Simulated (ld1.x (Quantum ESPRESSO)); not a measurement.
**Pseudopotential generation for I: PAW, LDA (PZ), fully relativistic.**

ld1.x (Quantum ESPRESSO) 7.5 was run on this input:

```
&input
   title='I', zed=53., rel=2, dft='PZ', iswitch=3,
   config='[Kr] 4d10 5s2 5p5', rel_dist='average',
   nld=5, rlderiv=1.90, eminld=-6.0, emaxld=5.0, deld=0.02
 /
 &inputp
   pseudotype=3, lpaw=.true., tm=.true., lloc=-1, rcloc=0.85,
   nlcc=.true.,
   which_augfun='PSQ', rmatch_augfun=0.70,
   file_pseudopw='I.UPF', file_wfcaegen='ae.wfc', file_wfcncgen='nc.wfc', file_beta='beta', file_chi='chi', file_wfcusgen='us.wfc'
 /
6
5S  1  0   2.00   0.00  0.95  0.95  0.0
5S  1  0   0.00  -0.90  0.95  0.95  0.0
5P  2  1   5.00   0.00  1.25  1.75  0.0
5P  2  1   0.00   1.65  1.25  1.75  0.0
4D  3  2  10.00   0.00  1.15  1.30  0.0
4D  3  2   0.00  -2.60  1.15  1.30  0.0
 &test
   configts(1)='4d10 5s2 5p5'
 /
```

Command:

```bash
ld1.x < I.in > I.out
```

The program printed (shortened: banner, matrices, multipoles, cross overlaps and the repeated all-electron block are left out):

```
[... start of the log left out ...]
       r > 0.56 : true rho core
       r < 0.56 : rho core = a sin(br)/r    a=  36.72  b=   3.94

      Integrated core pseudo-charge :  12.17

     Fully relativistic calculation: |psi|^2

     Wfc 5S LC norm =  0.99988229 SC norm =  0.00011199 missing  0.00000572
     Speed at rcutus      0.501 a.u.,  v/c =  0.003656,  (v/c)^2 =  0.00001337

     Wfc 5P LC norm =  0.99992098 SC norm =  0.00007859 missing  0.00000043
     Speed at rcutus      1.085 a.u.,  v/c =  0.007919,  (v/c)^2 =  0.00006271

     Wfc 5P LC norm =  0.99992887 SC norm =  0.00006172 missing  0.00000941
     Speed at rcutus      1.040 a.u.,  v/c =  0.007591,  (v/c)^2 =  0.00005763

     Wfc 4D LC norm =  0.99954977 SC norm =  0.00045014 missing  0.00000009
     Speed at rcutus      1.083 a.u.,  v/c =  0.007904,  (v/c)^2 =  0.00006247

     Wfc 4D LC norm =  0.99955943 SC norm =  0.00043975 missing  0.00000082
     Speed at rcutus      1.130 a.u.,  v/c =  0.008244,  (v/c)^2 =  0.00006796
      Wfc-us  5P rcutus= 1.741  Estimated cut-off energy=    23.93 Ry
      Wfc-us  5P rcutus= 1.741  Estimated cut-off energy=    23.62 Ry
      Wfc-us  5P rcutus= 1.741  Estimated cut-off energy=    27.21 Ry
      Wfc-us  5P rcutus= 1.741  Estimated cut-off energy=    26.53 Ry
      Wfc-us  4D rcutus= 1.290  Estimated cut-off energy=    71.53 Ry
      Wfc-us  4D rcutus= 1.290  Estimated cut-off energy=    71.41 Ry
      Wfc-us  4D rcutus= 1.290  Estimated cut-off energy=    80.78 Ry
      Wfc-us  4D rcutus= 1.290  Estimated cut-off energy=    78.95 Ry

 %%%%%%%%%%%%%%%%%%%%%%%%%%%%%%%%%%%%%%%%%%%%%%%%%%%%%%%%%%%%%%%%%%%%%%%%%%%%%%
     Error in routine invmat (1):
     error in DGETRF
 %%%%%%%%%%%%%%%%%%%%%%%%%%%%%%%%%%%%%%%%%%%%%%%%%%%%%%%%%%%%%%%%%%%%%%%%%%%%%%

     stopping ...
```

The run stopped because a PAW channel has rcut = rcutus, so it is not pseudised and its block of the matrix B = ⟨φ|χ⟩ is zero.

The run took about 0.75 s on one core of a shared server CPU.
